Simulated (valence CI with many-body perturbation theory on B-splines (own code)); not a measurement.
Cm LXXXIX: calculated level list

Method: valence CI with perturbative core correlation (CI+MBPT): six valence electrons over a frozen Dirac-Fock core [He], a basis of 9 s, 9 p, 8 d, 6 f, 3 g, 1 h functions for each j, with the one-electron correlation potential Σ1, the two-electron term Σ2, the three-electron term Σ3, Breit, model QED; selected CI, second order for the rest, scaled by the run's own slope (own B-spline code, finite nucleus).

No measured spectrum was set against this ion. As an estimate, large intervals hold to a few tenths of a per cent, small ones and those within an open d or f shell to about a per cent. Among the levels kept, up to 1800 cm⁻¹ of a level comes from second order outside the variational space, and about a tenth of that is noise between levels of different J, which matters for small intervals.

Levels 46 to 50 of 50, with energies above the lowest level, (2s^2 2p1/2^2 2p3/2^2) J=2. "Leading %" is the weight of the configuration and term that name the level; weights of strongly mixed levels are sums over their largest components and can fall short, and the name can then belong to a minority configuration. In the jj column 3d3/2^4 stands for four electrons in 3d with j = 3/2. Lifetimes count E1, E2, E3, M1 and M2 decay at the calculated energies, and are blank where another channel may lead or the interval is too uncertain; long ones can be off by a factor of two.

```
No.  Configuration  Term  J  E (eV)  Leading %    Second component  Lifetime                        Leading jj
 46      2s.2p4.3s    1S  0   20026         66   34 % 2s.2p4.3s 3P   1.69 fs     2s 2p1/2^2 2p3/2^2 3s (100 %)
 47      2s.2p4.3p   3P°  1   20159         50  22 % 2s.2p4.3p 1P°    559 as  2s 2p1/2^2 2p3/2^2 3p1/2 (100 %)
 48      2s.2p4.3p   3P°  1   20161         33  17 % 2s.2p4.3p 3D°    511 as  2s 2p1/2^2 2p3/2^2 3p1/2 (100 %)
 49      2s.2p4.3p   3D°  2   20161         31  25 % 2s.2p4.3p 3F°    779 as  2s 2p1/2^2 2p3/2^2 3p1/2 (100 %)
 50      2s.2p4.3p   3P°  0   20162         77  19 % 2s.2p4.3p 5D°   6.08 fs  2s 2p1/2^2 2p3/2^2 3p1/2 (100 %)
```

Where two levels of one J and parity lie close, their mixing, g and order are uncertain.

Time and hardware: the run behind this needed 5.5 min (wall time) on one thread of Intel Xeon at 2.3 GHz. The host was shared with other jobs, which can slow a run.
